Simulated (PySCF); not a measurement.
Someone meant to run PySCF with CASSCF(6,5)/STO-3G on H4GeSeTe, singlet, at a GFN2-xTB geometry (all electrons, no relativity).

Input for PySCF:
```python
from pyscf import gto, scf, mcscf
import numpy

mol = gto.M(
    atom='''
Te   -0.156709   -0.006998    0.949294
Se    1.481648    1.306469   -0.413266
H     0.687571    2.499884   -0.602720
Ge   -1.203660   -1.304370   -0.956957
H    -0.329211   -2.367115   -1.553162
H    -2.417858   -2.001049   -0.430087
H    -1.650542   -0.447927   -2.103660
''',
    basis='sto-3g',
    charge=0,
    spin=0,
    verbose=3,
)

mf = scf.RHF(mol)
mf.kernel()
mc = mcscf.CASSCF(mf, 5, 7)
mc.fix_spin_(ss=0.0)
mc.kernel()
occ = numpy.linalg.eigvalsh(mc.fcisolver.make_rdm1(mc.ci, mc.ncas, mc.nelecas))[::-1]
ss = mc.fcisolver.spin_square(mc.ci, mc.ncas, mc.nelecas)[0]
print('natural occupations', occ.round(4), ' <S^2>', round(ss, 4))
```

It wrote (shortened):

```
converged SCF energy = -10974.8417356085
Traceback (most recent call last):
  File "input.py", line 24, in <module>
  File "site-packages/pyscf/mcscf/mc1step.py", line 870, in kernel
  File "site-packages/pyscf/mcscf/casci.py", line 875, in check_sanity
  File "site-packages/pyscf/mcscf/casci.py", line 825, in ncore
AssertionError
```

Problem. Why isn't this the intended calculation, and what should change?

Solution. The active electrons leave an odd number for the core. The run stops with an error: `AssertionError`. Mend: 6 active electrons.
```diff
 mf.kernel()
-mc = mcscf.CASSCF(mf, 5, 7)
+mc = mcscf.CASSCF(mf, 5, 6)
 mc.fix_spin_(ss=0.0)
```
The mended run converges to -10974.86428 Eh.
